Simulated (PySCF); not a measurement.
Spectrum to structure. Method used: PySCF, TDDFT CAM-B3LYP/def2-SVPD, vertical, gas phase, core orbitals frozen in the response. Geometries: PBE0-D3(BJ)/def2-SVP, one conformer each.

```csv
state,E (eV),λ (nm),f
S1,5.16,240.5,0.023
S2,5.90,210.0,0.110
S3,6.74,184.0,0.0029
S4,6.88,180.2,0.785
S5,6.97,177.8,0.373
S6,7.00,177.1,0.0005
S7,7.19,172.4,0.013
S8,7.53,164.7,0.0006
S9,7.54,164.4,0.0002
S10,7.64,162.3,0.013
```

Orbital energies (eV): HOMO-3 -10.43, HOMO-2 -10.16, HOMO-1 -8.80, HOMO -7.86, LUMO 0.55, LUMO+1 0.92, LUMO+2 1.43.

Question: Which structure fits?
A. `C1(c2ccc(F)cc2)CC1`
B. `c1ccc2pcccc2c1`
C. `C/N=C\c1ccc(F)cc1`
D. `C(F)(F)(F)CC(=C)OC=C`

Answer: A. Its S1 lies at 5.16 eV; the nearest of the others has S1 at 4.43 eV. S1 is HOMO→LUMO (78%), HOMO-1→LUMO+1 (19%). Löwdin shares by element: HOMO carbon 54% or more (atoms not listed hold the other 46%); LUMO carbon 70% or more (atoms not listed hold the other 30%). At the same level the other candidates give, for their lowest levels:
- `C/N=C\c1ccc(F)cc1`: 4.43 eV (f 0.004); 5.19 eV (f 0.005); 5.51 eV (f 0.281); 6.18 eV (f 0.024); 6.56 eV (f 0.229); T1 3.63 eV; HOMO -8.37, LUMO -0.25 eV
- `c1ccc2pcccc2c1`: 4.06 eV (f 0.103); 4.32 eV (f 0.011); 4.80 eV (f 0.012); 5.50 eV (f 0.088); 5.58 eV (f 0.723); T1 2.47 eV; HOMO -7.40, LUMO -0.90 eV
- `C=COC(=C)CC(F)(F)F`: 6.08 eV (f 0.324); 6.67 eV (f 0.082); 6.95 eV (f 0.032); 7.24 eV (f 0.031); 7.48 eV (f 0.040); HOMO -8.24, LUMO 0.69 eV

Conformer computed: `[F:1][c:2]1[cH:3][cH:4][c:5]([CH:6]2[CH2:7][CH2:8]2)[cH:9][cH:10]1`: C4–C5–C6–C7 -35°.
Triplets come from the Tamm–Dancoff approximation.

Time and hardware: 4 timed runs behind this (TDDFT CAM-B3LYP/def2-SVPD; inputs of 17 to 19 atoms) took 2.1 to 13 min of wall time each, on one thread of various Arm Neoverse and Intel Xeon processors (where recorded). Some hosts were shared, so the times are rough.
